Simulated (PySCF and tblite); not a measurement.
The numbers below are computed, except where a source is named.
5 regioisomers of C₄H₄BrNO₂:

```tsv
isomer	SMILES
A	[CH3:1][O:2][c:3]1[cH:4][c:5]([Br:6])[o:7][n:8]1
B	[CH3:1][O:2][c:3]1[cH:4][c:5]([Br:6])[n:7][o:8]1
C	[CH3:1][O:2][c:3]1[n:4][o:5][cH:6][c:7]1[Br:8]
D	[CH3:1][O:2][c:3]1[cH:4][o:5][n:6][c:7]1[Br:8]
E	[CH3:1][O:2][c:3]1[o:4][n:5][cH:6][c:7]1[Br:8]
```

Each isomer is a Boltzmann average at 298.15 K over at most 3 conformers: GFN2-xTB geometries, energies B3LYP/def2-SVP (IEF-PCM, dimethylsulfoxide) (D3(BJ) added where defined), GIAO shieldings WP04/pcSseg-1 (IEF-PCM, dimethylsulfoxide), GFN2-xTB thermal terms. Programs: PySCF with density fitting and tblite.

What shifts does each isomer give (ppm)?


A: ¹H (against TMS): 6.41 (H4, 1H), 4.17 (H1, 3H). ¹³C (against TMS): 184.2 (C3), 173.6 (C5), 110.0 (C4), 61.4 (C1).

B: ¹H (against TMS): 5.82 (H4, 1H), 4.26 (H1, 3H). ¹³C (against TMS): 189.0 (C3), 171.4 (C5), 94.5 (C4), 63.3 (C1).

C: ¹H (against TMS): 8.48 (H6, 1H), 4.26 (H1, 3H). ¹³C (against TMS): 180.9 (C3), 171.8 (C6), 114.9 (C7), 62.1 (C1).

D: ¹H (against TMS): 8.39 (H4, 1H), 4.07 (H1, 3H). ¹³C (against TMS): 161.6 (C7), 156.4 (C3), 153.0 (C4), 62.8 (C1).

E: ¹H (against TMS): 8.29 (H6, 1H), 4.41 (H1, 3H). ¹³C (against TMS): 185.0 (C3), 162.9 (C6), 96.5 (C7), 62.2 (C1).

Spin–orbit effects of the heavy atoms on shieldings are missing. At a carbon that bears Br the missing effect is some 10 ppm, beside I tens of ppm. Shifts are unscaled: against experiment ¹³C can be off by 15 ppm or more and ¹H by 0.8 ppm. The search found a single conformer for at least one isomer; other rotamers may be missing.

The run behind this (12 atoms in its input) needed 5.7 min of wall time on one thread of Arm Neoverse V1, with a peak memory of 0.96 GiB. The host was shared, so the time is rough.
